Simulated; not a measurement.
Results of a calculation; reference values are marked as such.
Problem. Species: Es. Configuration: [Rn] 5f11 7s2 (the NIST ground configuration). Code: a radial shooting solver on a logarithmic mesh with Libxc functionals. Model: Dirac Kohn-Sham, PBEsol, spin-unpolarised, spherical densities, finite nucleus; open shells are shared between the two j in proportion to 2j + 1; Fermi nuclear charge, rms radius 5.85 fm (estimated from 0.836 A^(1/3) + 0.57 fm). Some entries of the table are withheld. Estimate them.

| orbital | occ. | eigenvalue (eV) | <1/r> (bohr^-1) |
|---|---|---|---|
| 1s1/2 | 2 | -138544.1 | 140.5 |
| 2s1/2 | 2 | -26624.72 | (1) |
| 2p1/2 | 2 | (2) | 36.23 |
| 2p3/2 | 4 | (3) | 24.82 |
| 3s1/2 | 2 | -6873.790 | 13.04 |
| 3p1/2 | 2 | -6478.732 | (4) |
| 3p3/2 | 4 | -5176.528 | (5) |
| 3d3/2 | 4 | -4551.555 | 9.844 |
| 3d5/2 | 6 | -4299.292 | 9.283 |
| 4s1/2 | 2 | -1822.138 | 5.597 |
| 4p1/2 | 2 | -1638.231 | (6) |
| 4p3/2 | 4 | -1286.273 | (7) |
| 4d3/2 | 4 | -994.7128 | (8) |
| 4d5/2 | 6 | -931.8603 | (9) |
| 4f5/2 | 6 | -547.5446 | 3.843 |
| 4f7/2 | 8 | -530.1986 | 3.769 |
| 5s1/2 | 2 | -416.1312 | (10) |
| 5p1/2 | 2 | -340.4335 | 2.428 |
| 5p3/2 | 4 | -249.9208 | 2.029 |
| 5d3/2 | 4 | -138.8704 | 1.810 |
| 5d5/2 | 6 | -125.4509 | 1.730 |
| 6s1/2 | 2 | -57.6695 | 1.052 |
| 6p1/2 | 2 | -35.3131 | 0.9303 |
| 6p3/2 | 4 | -21.5544 | 0.7514 |
| 5f5/2 | 4.71429 | -5.4598 | 1.190 |
| 7s1/2 | 2 | -4.0480 | 0.3227 |
| 5f7/2 | 6.28571 | -3.6775 | 1.147 |

Solution. 
(1) 2s1/2 <1/r> (bohr^-1): 36.17
(2) 2p1/2 eigenvalue (eV): -25780.34
(3) 2p3/2 eigenvalue (eV): -20234.23
(4) 3p1/2 <1/r> (bohr^-1): 12.97
(5) 3p3/2 <1/r> (bohr^-1): 9.939
(6) 4p1/2 <1/r> (bohr^-1): 5.494
(7) 4p3/2 <1/r> (bohr^-1): 4.454
(8) 4d3/2 <1/r> (bohr^-1): 4.282
(9) 4d5/2 <1/r> (bohr^-1): 4.084
(10) 5s1/2 <1/r> (bohr^-1): 2.538

Time and hardware: the run behind this took 0.18 s of wall time on one thread (processor not recorded).
